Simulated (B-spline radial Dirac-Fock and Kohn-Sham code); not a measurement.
**How the binding energies of Np⁵⁷⁺ add up**

System: Np⁵⁷⁺, [Ar] 3d10 4s2 4p6; nuclear rms radius 5.7436 fm (A = 237).

Input file task.json (cfg lists n, l and occupation; rrms is the nuclear radius in fm):

```json
{"items": [{
  "Z": 93,
  "q": 57,
  "cfg": [[1, 0, 2], [2, 0, 2], [2, 1, 6], [3, 0, 2], [3, 1, 6], [3, 2, 10], [4, 0, 2], [4, 1, 6]],
  "A": 237,
  "rrms": 5.7436,
  "do": ["binding"]
}]}
```

Command: `python xray_run.py task.json out`

Model: ΔSCF Dirac-Fock with Breit, self-energy and vacuum polarisation, finite nucleus, configuration average. Program: an atomic code on a B-spline grid. The model has no electron correlation. Energies are counted from the vacuum level.

All terms are in eV, carry their sign (relaxation lowers the binding energy) and add up to the binding energy; ⟨r⟩ is the mean radius of the orbital in the initial state.

```
subshell  −ε (Koopmans)  relaxation    Gaunt  retardation      QED  binding energy  ⟨r⟩ (bohr)
       K       122786.3      -65.72  -556.76        54.61  -266.15        121952.3       0.013
      L1        25837.8      -25.48   -69.65         5.59   -44.44         25703.8       0.056
      L2        25017.7      -30.85  -114.57        10.65    -3.72         24879.2       0.045
      L3        20966.6      -25.16   -72.75        17.11    -5.87         20879.9       0.055
      M1         8905.6       -5.78   -15.49         1.37   -10.81          8874.9       0.143
      M2         8543.4       -6.75   -24.74         2.04    -1.25          8512.7       0.134
      M3         7564.0       -5.26   -15.61         3.83    -1.68          7545.3       0.151
      M4         7007.9       -7.20   -11.47         1.15     0.72          6991.1       0.130
      M5         6810.0       -6.57    -8.33         1.26     0.23          6796.6       0.135
      N1         4223.8       -0.75    -5.25         0.57    -3.56          4214.8       0.287
      N2         4049.7       -0.88    -8.07         0.75    -0.40          4041.1       0.282
      N3         3723.2       -0.68    -5.18         1.41    -0.56          3718.2       0.307
```

For the deepest level, K (1s), the Breit terms make up -0.412 % of the binding energy, QED -0.218 % and orbital relaxation -0.054 %.

Going to the tabulated ground configuration of the next ion removes an electron from N3 (4p3/2), computed at 3718.2 eV. NIST lists 3718 ± 6 eV as the ionisation energy of this species (theoretical), -0.22 eV from the computed value, within the stated uncertainty.
